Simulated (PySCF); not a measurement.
BrZn, doublet, geometry from GFN2-xTB (such geometries of metal compounds can be far from the true shape) (the spin is typed, not shown lowest).

Input for PySCF:
```python
from pyscf import gto, scf, solvent

mol = gto.Mole()
mol.atom = '''
    Zn   -0.00000000   -0.00000000   -1.31529866
    Br    0.00000000    0.00000000    1.12739885
'''
mol.basis = '6-31g*'
mol.spin = 1
mol.verbose = 4
mol.build()

mf = scf.UHF(mol)
mf = mf.PCM()
mf.with_solvent.method = 'IEF-PCM'
mf.with_solvent.eps = 35.688
mf.kernel()
```

Task: Predict the nuclear repulsion energy from HF/6-31G*, IEF-PCM(acetonitrile) (PySCF).

Result: 227.4682 Eh

Task: What number of basis functions does HF/6-31G*, IEF-PCM(acetonitrile) give?

Result: 66

Task: Predict the total energy from HF/6-31G*, IEF-PCM(acetonitrile).

Result: -4349.6716 Eh

These values belong to the state on which the SCF converged, which isn't shown to be the lowest.
